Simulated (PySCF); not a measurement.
## The potential of point charges around AsH2(OMe)

Species: AsH2(OMe) (`CO[AsH2]`). Coordinates (PBE0-D3(BJ)/def2-SVP, Å) and charges (e) from the PBE0/pcSseg-1 density (PySCF):

```json
{"atom": "As1", "x": "1.064", "y": "1.158", "z": "0.248", "Mulliken": "+0.3105", "IAO": "+0.4689", "Hirshfeld": "+0.2323", "ESP-fitted": "+0.0257"}
{"atom": "H2", "x": "2.002", "y": "1.411", "z": "-0.926", "Mulliken": "+0.0451", "IAO": "-0.0265", "Hirshfeld": "-0.0256", "ESP-fitted": "+0.0770"}
{"atom": "H3", "x": "0.049", "y": "2.182", "z": "-0.293", "Mulliken": "+0.0241", "IAO": "-0.0546", "Hirshfeld": "-0.0428", "ESP-fitted": "+0.0380"}
{"atom": "O4", "x": "0.356", "y": "-0.321", "z": "-0.507", "Mulliken": "-0.6629", "IAO": "-0.5797", "Hirshfeld": "-0.2190", "ESP-fitted": "-0.3337"}
{"atom": "C5", "x": "-0.652", "y": "-0.960", "z": "0.225", "Mulliken": "-0.0301", "IAO": "-0.1972", "Hirshfeld": "-0.0525", "ESP-fitted": "+0.0112"}
{"atom": "H6", "x": "-0.346", "y": "-1.199", "z": "1.263", "Mulliken": "+0.0954", "IAO": "+0.1175", "Hirshfeld": "+0.0287", "ESP-fitted": "+0.0551"}
{"atom": "H7", "x": "-0.888", "y": "-1.906", "z": "-0.285", "Mulliken": "+0.1233", "IAO": "+0.1539", "Hirshfeld": "+0.0479", "ESP-fitted": "+0.0678"}
{"atom": "H8", "x": "-1.585", "y": "-0.364", "z": "0.275", "Mulliken": "+0.0946", "IAO": "+0.1176", "Hirshfeld": "+0.0310", "ESP-fitted": "+0.0589"}
```

Points outside the species (Å): A (-1.0, -4.7, -2.6); B (-4.5, 1.6, -6.0); C (-1.8, -8.3, -3.1).

Problem. Find the potential V = 14.3996 V·Å × Σ q/r of each set of charges at these points.

Solution. In volts:

```tsv
point	nearest atom	distance (Å)	Mulliken	IAO	Hirshfeld	ESP-fitted
A	H7	3.63	-0.181	-0.178	-0.080	-0.050
B	H8	7.19	-0.077	-0.097	-0.044	-0.024
C	H7	7.05	-0.062	-0.062	-0.028	-0.015
```

Problem. How far are the other sets from the ESP-fitted one at these points?

Solution. Root-mean-square difference: Hirshfeld 0.022 V, Mulliken 0.086 V, IAO 0.089 V. The ESP scheme fits charges at the nuclei, held to the total charge, to the electrostatic potential on points at 1.4 to 2.0 times the van der Waals radii.

Problem. What energy would a point charge of -2 e have at A in the field of the ESP charges, leaving out polarisation?

Solution. +0.101 eV = +9.7 kJ/mol, a repulsion.

The structure is a single PBE0-D3(BJ)/def2-SVP conformer in the gas phase; no vibrational or solvent corrections. The calculation is non-relativistic, for arsenic too.

These values come from a run that also computed NMR shieldings. The run took 5.4 s of wall time on one thread, Arm Neoverse V2, no GPU (shared host).
